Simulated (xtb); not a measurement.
tin monoxide (OSn), singlet, from a rough starting geometry (GFN-xTB shapes and energies of metal compounds can be far from the true ones).

xtb was given this input:
```
$ xtb mol.xyz --gfn 2 --opt vtight --json

# file mol.xyz
2

Sn     0.93009506     0.00112765    -0.04331306
O     -0.88144958     0.00030420     0.05101730
```

What does this run give for the total energy at the end of the optimisation, dipole moment, HOMO-LUMO gap?


The total energy at the end of the optimisation comes out as -6.1832 Eh and the dipole moment is 6.55 D. The HOMO-LUMO gap is 4.00 eV.
